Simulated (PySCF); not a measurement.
Adding and removing an electron: NaAt

RHF; Na def2-SVP, At def2-SVP with ECP60; scalar-relativistic core potentials (PySCF 2.14). Neutral (RHF): singlet (closed shell), Re = 2.838 Å, ωe = 232 cm⁻¹, De = 2.19 eV, HOMO -7.68 eV, LUMO -0.42 eV.

NaAt⁺ (UHF): doublet (π ↑), Re = 3.304 Å, ωe = 114 cm⁻¹. The energies at the minima are -423.22656 hartree for NaAt and -422.98159 for NaAt⁺.

Problem. Work out the adiabatic ionisation energy, without and with harmonic zero-point energies (1 hartree = 27.2114 eV, 1 eV = 8065.5 cm⁻¹), and the change of the bond length.

Solution. At HF: 0.24497 hartree = 6.666 eV between the minima; the zero-point term (114.0 − 232.0)/2 cm⁻¹ = -0.007 eV makes it 6.659 eV. Re changes by +46.6 pm against the neutral. Minus the HOMO energy is 7.68 eV, +1.01 eV from the value between the minima; Hartree–Fock orbital energies leave out relaxation and correlation. The electron leaves a π orbital, and the ion is left as a loose complex of an ion and an atom.

These are scalar-relativistic numbers at best; spin–orbit coupling would shift them, the dissociation energy most. Where the molecule has an RHF reference, its open-shell atoms are computed with UHF. Hartree–Fock leaves out correlation, which carries a large part of most bond energies and some tenths to 1 eV of ionisation energies. States were picked by a PBE0 search and need not be the measured ground states.

Neutral and ion stand on different kinds of reference determinant, which adds to the error of the difference.
